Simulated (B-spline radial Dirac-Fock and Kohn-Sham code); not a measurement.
# Elastic scattering of 114 keV electrons by atomic livermorium

Model: relativistic (Dirac) partial waves in the static field of the Dirac-Fock atom with Furness-McCarthy exchange, without polarisation or absorption potentials. Program: an atomic code on a B-spline grid.

```
θ (°)  dσ/dΩ (a₀²/sr)  Sherman function
    5            3.40             0.001
   10           0.371             0.001
   15           0.100            -0.004
   20          0.0387            -0.010
   25          0.0177            -0.012
   30         0.00906            -0.003
   35         0.00507             0.023
   40         0.00304             0.068
   45         0.00195             0.127
   50         0.00133             0.189
   55        0.000972             0.236
   60        0.000754             0.251
   65        0.000618             0.226
   70        0.000530             0.162
   75        0.000470             0.068
   80        0.000427            -0.045
   85        0.000396            -0.166
   90        0.000371            -0.288
   95        0.000352            -0.403
  100        0.000336            -0.506
  105        0.000323            -0.594
  110        0.000312            -0.664
  115        0.000303            -0.716
  120        0.000296            -0.747
  125        0.000289            -0.759
  130        0.000284            -0.752
  135        0.000280            -0.728
  140        0.000277            -0.687
  145        0.000274            -0.632
  150        0.000272            -0.564
  155        0.000271            -0.485
  160        0.000270            -0.398
  165        0.000269            -0.305
  170        0.000268            -0.206
  175        0.000268            -0.104
```

The total elastic cross section is 1.19 a₀², the first transport cross section 0.00815 a₀² and the second, weighted with (3/2) sin²θ, 0.0160 a₀². The mean deflection is ⟨1 − cos θ⟩ = 0.00684, and 0.16 % of the collisions scatter beyond 90°.

Phase shifts modulo π (rad) for κ = −1 to −5: -0.271, 1.073, 0.271, -0.239, -0.603.

Values without a named source are computed, but for edge energies of neutral atoms, which are taken from tables.
